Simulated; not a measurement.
Bk XXVI, configuration [Xe] 4f14 5d4. Calculated with a radial shooting solver on a logarithmic mesh with Libxc functionals: Dirac Kohn-Sham, exchange-only PBE, spin-unpolarised, spherical densities, finite nucleus; open shells fill j = l - 1/2 first; Fermi nuclear charge, rms radius 5.82 fm (estimated from 0.836 A^(1/3) + 0.57 fm).

Radial electron density D(r) = 4 pi r^2 rho(r):

r (bohr)   D(r) (e/bohr)
0.0005172          13.02
0.0006788          18.72
0.0008982          26.85
0.001179           37.52
0.00156            51.92
0.002048           69.50
0.002709           90.89
0.003556           113.4
0.004705           135.1
0.006176           150.3
0.008171           155.4
0.01073            149.1
0.01419            138.0
0.01863            136.7
0.02465            155.5
0.03235            182.4
0.0428             187.9
0.05618            164.5
0.07434            155.7
0.09758            181.0
0.1291             173.8
0.1695             126.0
0.2224             124.5
0.2943             131.3
0.3863             81.99
0.5111             44.14
0.6709             29.43
0.8877             10.42
1.165              1.363
1.542            0.04435
2.024          0.0003044

D(r) has 4 maxima, at r = 0.00798, 0.0389, 0.109, 0.267 bohr, and minima at 0.0168, 0.0686, 0.194 bohr, inside which lie 2.11, 10.83, 30.33 electrons.

Run time: the calculation behind this took 0.16 s of wall time on one thread (processor not recorded).
